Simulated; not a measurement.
The structure below was handed to an optimiser as a first guess. [BF2]+ (intended: bonds F1–B2, B2–F3), positions of B2 and F3 exchanged.

```xyz
3

F     -1.2171    -0.0492     0.0266
B      1.2172     0.0482    -0.0266
F     -0.0001     0.0010     0.0000
```
Charge +1, spin multiplicity 1.

Problem. What does the optimisation end at, by PBE/def2-TZVP, restricted as run?

Solution. After 8 energy evaluations the energy has fallen by 101.3 kcal/mol and it ends as a complex of BF + F (closest contact F1···F3 2.0 Å, total charge +1). Against the start: No longer counted as bonds: F1–F3 (1.22 → 2.02 Å). The end point (C∞v): minimum of the loosely bound pieces.

Final geometry:
```xyz
3

F     -1.7643    -0.0706     0.0386
B      1.5100     0.0600    -0.0330
F      0.2543     0.0106    -0.0056
```

Another start of this set ends 211.2 kcal/mol lower at this level (the intended structure, bonds F1–B2, B2–F3; D∞h). Which piece holds the charge is not read from the run. Distances between the pieces and their soft modes are only loosely converged. Bonds are judged by distance (1.2 times the sum of covalent radii, 1.32 for bridging hydrogen, 1.5 where pieces are held stiffly; atoms across a flat four-ring of two O, N, S or halogen bridges, and doubly bridged s-block atoms, are not joined).
